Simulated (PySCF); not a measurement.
The complex [V(CN)6]2- (charge -2) contains V(IV), shell d1. The structure is a model geometry with rigid ligands and bond lengths from ionic radii, not a minimum; coordination octahedral, point group Oh, metal–donor distances 1.98 Å.

The d shell alone is too small an active space for [V(CN)6]2- (an active orbital has only 0.61 squared overlap with the free ion's shell): its levels, fitted parameters, g values and moments show what this model gives and aren't sound predictions.

```
13

V     0.000    0.000    0.000
C     0.000    0.000    1.980
N     0.000    0.000    3.145
C     0.000    0.000   -1.980
N     0.000    0.000   -3.145
C     1.980    0.000    0.000
N     3.145    0.000    0.000
C    -1.980    0.000    0.000
N    -3.145    0.000    0.000
C     0.000    1.980    0.000
N     0.000    3.145    0.000
C     0.000   -1.980    0.000
N     0.000   -3.145    0.000
```

Method (PySCF 2.14, density fitting): CASSCF(1,5) with orbitals averaged over all microstates of the shell, strongly contracted NEVPT2 on the averaged canonical orbitals; basis x2c-TZVPall on the metal, x2c-SVPall elsewhere; spin-free X2C; IEF-PCM water; spin-orbit coupling by state interaction with the mean-field operator over all roots.

(1) Which term lies lowest, and with what spin?

(2) Where do the spin-allowed transitions within the shell lie?

(3) What ligand-field parameters describe the result?

(4) What magnetic behaviour follows?

Charge-transfer states lie outside this active space and may come lower than some of these levels. The ground state is orbitally degenerate in this regular structure, which would distort (Jahn–Teller), so its moment is that of the undistorted model. NEVPT2 lifts 2Eg from 36166 to 41547 cm⁻¹; on the d shell alone it tends to overshoot states that fill the eg-type orbitals. NEVPT2 on the d shell alone tends to put d–d bands too high for such charged or covalently bound ions.

The job took 28 s on one thread of Arm Neoverse V1 (shared host), with 216 basis functions and a peak of 0.6 GiB, launched as `OMP_NUM_THREADS=1 python lf_run.py task.json out`.

## Answers

(1) 2T2g (S = 1/2, orbital degeneracy 3), with 1.0 electrons in the lower (t2g-type) set and 0.0 in the upper (eg-type) set, by NEVPT2.

(2) By NEVPT2: 2Eg at 41547 cm⁻¹ (241 nm). All are electric-dipole forbidden at this geometry.

(3) At NEVPT2 level: orbital energies 0, 0, 0, 41547, 41547 cm⁻¹; 10Dq = 41547 cm⁻¹; ζ = 187 cm⁻¹ (free ion 245).

(4) Degenerate or low-lying orbital states mix with the ground state, so no spin-only Hamiltonian applies. The lowest spin-orbit level is 4-fold; the next lies at 272.6 cm⁻¹. μeff is 1.80 μB at 300 K and 0.39 μB at 10 K; the spin-only value is 1.73 μB.
